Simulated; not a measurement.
Kinetic energies: the exact non-interacting value of the Kohn-Sham orbitals and orbital-free approximations, as 100 (|E| - |E exact|)/|E exact|, negative where the magnitude is too small. Species: Po4+ [Hg]; Re+ [Xe] 4f14 5d5 6s1; Rb [Kr] 5s1; Mg [Ne] 3s2. Calculated with a radial shooting solver on a logarithmic mesh with Libxc functionals: non-relativistic Kohn-Sham, exchange-only LDA, spin-polarised, spherical densities, point nucleus. Every spin shell is full or empty, so the densities are truly spherical. Functionals are evaluated on that one density, not self-consistently.

functional          Po4+      Re+       Rb       Mg
exact (hartree)  20659.5  15772.5  2932.98  198.249
Thomas-Fermi       -4.54    -4.75    -5.82    -7.96
von Weizsacker    -65.19   -63.81   -54.12   -33.87
TF + vW/9          -0.67    -0.73    -0.72    -0.61
TF + vW/5          +2.43    +2.49    +3.36    +5.27
APBEK              +0.05    +0.01    +0.11    +0.17
revAPBEK           +0.19    +0.15    +0.32    +0.59
Perdew 92          -0.66    -0.72    -0.71    -0.60
Thakkar            -0.79    -0.80    -0.49    -0.08
DePristo-Kress     -0.19    -0.23    -0.08    -0.15
Ernzerhof          -0.46    -0.51    -0.39    +0.14

Time and hardware: 4 timed runs behind this needed 0.18 to 0.42 s of wall time each, on one thread (processor not recorded).
